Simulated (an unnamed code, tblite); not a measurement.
Cost and result up the ladder for Cu(en)(ox) (C₄H₈CuN₂O₄) (19 atoms). Charge 0, multiplicity 2. Geometry: r2SCAN-D4/def2-SVP.

```xyz
19

Cu   -0.3353    0.3764   -0.4140
N     1.2101    0.5839    0.9428
C     1.2364   -0.6087    1.7999
C     0.9205   -1.8374    0.9472
N    -0.3251   -1.5943    0.2080
H     2.0819    0.7074    0.4222
H     1.0604    1.4536    1.4574
H     2.1963   -0.7472    2.3278
H     0.4571   -0.4862    2.5709
H     1.7257   -1.9895    0.2088
H     0.8848   -2.7420    1.5797
H    -1.1557   -1.7618    0.7810
H    -0.4289   -2.1799   -0.6227
O    -1.7042    0.0989   -1.6847
C    -2.0227    1.2116   -2.3076
O    -2.8653    1.2927   -3.1745
C    -1.2098    2.4610   -1.8351
O    -1.4002    3.5596   -2.3097
O    -0.3260    2.2017   -0.8975
```

The unnamed code on 2 threads of AMD EPYC 7R13 on a shared host and a share (18 GiB) of an NVIDIA H100 80GB HBM3; xTB runs through tblite. Times are rough, summed over both states, and most runs start from the orbitals of an earlier one. PBE0-D4/def2-TZVP serves as the yardstick here, not as an exact answer. The other state is a triplet.

The xTB rows come from tblite. Single mean-field runs in def2-TZVP are fitted with def2-universal-jkfit. No other spin state of charge 0 was run. The order of the spin states hangs on the level: the singlet lies 0.36 eV below the triplet at PBE-D4/def2-TZVP, but 0.35 eV above it at PBE0-D4/def2-TZVP. The singlet is doubtful at PBE0-D4/def2-TZVP (restricted singlet with a triplet 0.35 eV lower at the same geometry).

Raw xTB energies of ions are shifted by several eV, and xTB has no spin-polarisation term.

```tsv
level	functions	wall time	vertical IE (eV)	difference from PBE0-D4/def2-TZVP (eV)	remarks
GFN2-xTB	57	–	12.56	4.61	–
GFN1-xTB	65	–	13.34	5.39	–
revPBE-D4/def2-TZVP (with forces)	403	7.4 s	7.55	-0.40	lower spin may lie lower (+1 triplet)
PBE-D4/def2-TZVP (with forces)	403	7.9 s	7.59	-0.36	lower spin may lie lower (+1 triplet)
PBE0-D4/def2-TZVP	403	8.5 s	7.95	0.00	–
```
